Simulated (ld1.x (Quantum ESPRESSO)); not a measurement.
Results of a calculation; reference values are marked as such.
Pseudopotentials across the periodic table

Generated with ld1.x 7.5 (TM, RRKJ, ultrasoft, PAW), atompaw 4.2 or ONCVPSP 4.0.1. The cutoff is in Ry: for ld1.x and atompaw files where the sum of valence levels is converged to 10 mRy in a Bessel basis, for ONCV files where the hardest occupied wave has 1 mHa per electron of residual kinetic energy. The error is the largest all-electron minus pseudo excitation energy over each file’s own four to seven test configurations (ionisations up to +4, promotions, holes and added fractions of an electron), all of which were solved. The labels leave out finer settings (local radius, basis sizes, second energies), which also bear on the numbers. Spin-polarised tests are not counted. The rows are a selection from randomly drawn settings: files with unsolved tests, undetermined cutoffs or missed reference levels are left out.

A true bound ghost makes a file unfit for plane-wave use even where its test errors are small: the radial tests pick states by their node count and pass the ghost by.

```csv
element,potential,cutoff (Ry),largest error (meV),bound ghosts
O,"TM, LDA (PZ), scalar-relativistic, rc 0.60/1.00/1.05 (spd), local d, core correction no, reference 2s2 2p4",200,+242,none
Ti,"ultrasoft, LDA (PZ), fully relativistic, rc 1.55/2.00/2.35 (spd), local smoothed, core correction no, reference 3s2 3p6 3d2 4s2 4p0",30,+62,none
Zn,"ultrasoft, LDA (PZ), scalar-relativistic, rc 1.00/1.25/1.50 (spd), local smoothed, core correction no, reference 3s2 3p6 3d9 4s0 4p0",80,-31,none
Mo,"TM, PBEsol, scalar-relativistic, rc 2.25/1.90/1.50 (spd), local smoothed, core correction no, reference 4p6 4d4 5s2 5p0",45,-53,s
Pr,"TM semilocal, LDA (PZ), scalar-relativistic, rc 3.80/3.55/3.00 (spd), local s, core correction yes, reference 5d1 6s1.5 6p0.5",10,-86,none
At,"TM semilocal, BP86, scalar-relativistic, rc 1.50/2.00 (sp), local s, core correction yes, reference 6s1 6p6",45,-195,none
```

Fill in the row for Bi: TM semilocal, LDA (PZ), scalar-relativistic, rc 1.55/1.95 (sp), local p, core correction no, reference 6s2 6p3.

cutoff 50 Ry, largest error +139 meV, bound ghosts: none.

Time and hardware: 7 timed runs behind this took 1.2 to 4.1 s of wall time each (median 2.9 s), on one thread (processor not recorded).
